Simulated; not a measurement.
**Abstraction of Br: GeH3Br + GeH(CH3)2 → GeH3 + GeH(CH3)2Br**

Species: GeH3Br `[GeH3][Br]`, singlet; GeH(CH3)2, doublet; GeH3 `[GeH3]`, doublet; GeH(CH3)2Br, singlet. A radical takes Br: the energy is the difference in strength between two Ge–Br bonds in different surroundings.

Shapes, held fixed at every level: PBE0-D4/def2-TZVP. Programs: an electronic-structure code. Electronic energies: no zero-point or thermal term.

```csv
level,kind,ΔE (kJ/mol),less CCSD(T)/def2-TZVPP,core time (sum over the molecules)
MP2/def2-TZVPP,perturbation theory,-27.2,-1.8,–
r2SCAN-D4/def2-TZVPP,meta-GGA,-23.4,+2.0,45 s
B3LYP-D4/def2-TZVPP,global hybrid,-21.9,+3.5,42 s
PBE0-D4/def2-TZVPP,global hybrid,-22.3,+3.1,30 s
wB97M-V/def2-TZVPP,range-separated hybrid,-24.0,+1.4,100 s
wB97X-V/def2-TZVPP,range-separated hybrid,-23.0,+2.4,74 s
CCSD(T)/def2-TZVPP,coupled cluster or CI,-25.4,0.0,13 min
```

The highest level, CCSD(T)/def2-TZVPP, gives ΔE = -25.4 kJ/mol; the levels span -27.2 to -21.9. The column of differences is taken from that level and isn't an error. No measured value is set beside it here. Open shells run unrestricted. Relativity is left out for Br, Ge. Outer-core shells of Br, Ge are correlated, in sets that cover them unevenly. Core time is wall time times threads, on shared x86 and Arm servers, and rough.

Timing: 27 timed runs behind this (inputs of 4 to 11 atoms) needed 0.7 s to 4.5 min of wall time each (median 6.5 s), on 2 to 4 threads of various AMD EPYC and Arm Neoverse processors (where recorded), plus one NVIDIA H100 GPU for one of the runs. Some hosts and some GPUs were shared, and the program was a development build.
